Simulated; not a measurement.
Task: No II, configuration [Rn] 5f14 6d0.5 7s0.5 (fractional occupations, a model configuration). All-electron calculation, Dirac Kohn-Sham, PBE, spin-unpolarised, spherical densities, finite nucleus; open shells fill j = l - 1/2 first; Fermi nuclear charge, rms radius 5.9 fm (estimated from 0.836 A^(1/3) + 0.57 fm). Program: a radial shooting solver on a logarithmic mesh with Libxc functionals. Some entries of the table are withheld. Estimate them.

orbital,occ.,eigenvalue (hartree),<r^2> (bohr^2)
1s1/2,2,-5493.068,0.0001930
2s1/2,2,-1068.731,0.002789
2p1/2,2,-1036.173,(1)
2p3/2,4,-797.8150,(2)
3s1/2,2,-278.3613,0.01816
3p1/2,2,-263.0195,(3)
3p3/2,4,-206.6377,(4)
3d3/2,4,(5),0.01635
3d5/2,6,(6),0.01792
4s1/2,2,-75.02389,0.08252
4p1/2,2,-67.79943,0.08109
4p3/2,4,-52.35870,0.1064
4d3/2,4,-40.98240,0.1031
4d5/2,6,-38.27403,0.1106
4f5/2,6,-23.28281,0.09900
4f7/2,8,-22.52157,0.1025
5s1/2,2,-17.47768,0.3341
5p1/2,2,-14.44677,(7)
5p3/2,4,-10.38282,(8)
5d3/2,4,(9),0.5580
5d5/2,6,(10),0.6037
6s1/2,2,(11),1.640
6p1/2,2,-1.65632,2.055
6p3/2,4,-1.05185,3.088
5f5/2,6,-0.49300,1.335
5f7/2,8,-0.40725,1.474
7s1/2,0.5,-0.35089,13.41
6d3/2,0.5,-0.22455,10.77
6d5/2,0,-0.20302,12.73

Result: 
(1) 2p1/2 <r^2> (bohr^2): 0.001866
(2) 2p3/2 <r^2> (bohr^2): 0.003019
(3) 3p1/2 <r^2> (bohr^2): 0.01609
(4) 3p3/2 <r^2> (bohr^2): 0.02209
(5) 3d3/2 eigenvalue (hartree): -182.5279
(6) 3d5/2 eigenvalue (hartree): -171.8691
(7) 5p1/2 <r^2> (bohr^2): 0.3541
(8) 5p3/2 <r^2> (bohr^2): 0.4656
(9) 5d3/2 eigenvalue (hartree): -5.95330
(10) 5d5/2 eigenvalue (hartree): -5.35713
(11) 6s1/2 eigenvalue (hartree): -2.56121

Cost: the calculation behind this took 0.24 s of wall time on one thread (processor not recorded).
